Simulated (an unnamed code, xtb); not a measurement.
**C5H7BO: 9 structures ranked**

9 gas-phase structures of C5H7BO, from a drawn sample of its isomers (lower ones may exist). Each was relaxed with GFN2-xTB:

A. `CC1=C(O)C=CB1`, a singlet
B. `CC1=C(O)BC=C1`, a singlet
C. `CC1=CBC(O)=C1`, a singlet
D. `CC1=CB(O)C=C1`, a singlet
E. `CB1C=CC(O)=C1`, a singlet
F. `CC1=CC=CB1O`, a singlet
G. `CC1=CC(O)=CB1`, a singlet
H. `CC1=CBC=C1O`, a singlet
I. `CB1C=CC=C1O`, a singlet

Which do you expect lowest at r2SCAN-D4/def2-SVP//GFN2-xTB, and how would the others follow?

Calculated order at r2SCAN-D4/def2-SVP//GFN2-xTB: D (0.000), F (0.103), E (1.469), H (1.692), I (1.757), G (1.862), A (1.926), C (2.047), B (2.258) eV.

Energies above the lowest of each column, in eV; the last columns are at r2SCAN-D4/def2-SVP geometries and were run for some of them only (a dash: not run or not comparable):

| structure | GFN2-xTB | HF/STO-3G | r2SCAN-D4/def2-SVP//GFN2-xTB | r2SCAN-D4/def2-SVP | CCSD(T)/def2-SVP + ΔMP2/def2-TZVPP |
| --- | --- | --- | --- | --- | --- |
| D | 0.000 | 0.000 | 0.000 | 0.000 | 0.000 |
| F | 0.069 | 0.072 | 0.103 | 0.092 | 0.100 |
| E | 1.370 | 1.551 | 1.469 | 1.483 | 1.577 |
| H | 1.018 | 1.692 | 1.692 | – | – |
| I | 1.533 | 1.754 | 1.757 | – | – |
| G | 1.123 | 1.860 | 1.862 | – | – |
| A | 1.187 | 1.852 | 1.926 | – | – |
| C | 1.221 | 2.004 | 2.047 | – | – |
| B | 1.312 | 2.075 | 2.258 | – | – |

Every level run on D puts it lowest or level with the lowest. Flexible structures stand in one conformer each, not always the lowest. Frequencies (GFN2-xTB) were run for D, E, F alone. ΔMP2 is the change of the MP2 energy from the smaller to the larger basis.

Over these structures GFN2-xTB departs from r2SCAN-D4/def2-SVP//GFN2-xTB by 0.343 eV on average once a common shift is removed. The r2SCAN-D4/def2-SVP//GFN2-xTB energy: about 1.9 s on a shared host (unnamed code, xtb 6.7.1).

Hardware used for the timed runs behind this: 2 threads of Intel Xeon 6975P-C (Granite Rapids). The machines were shared, and the unnamed code was a development build.
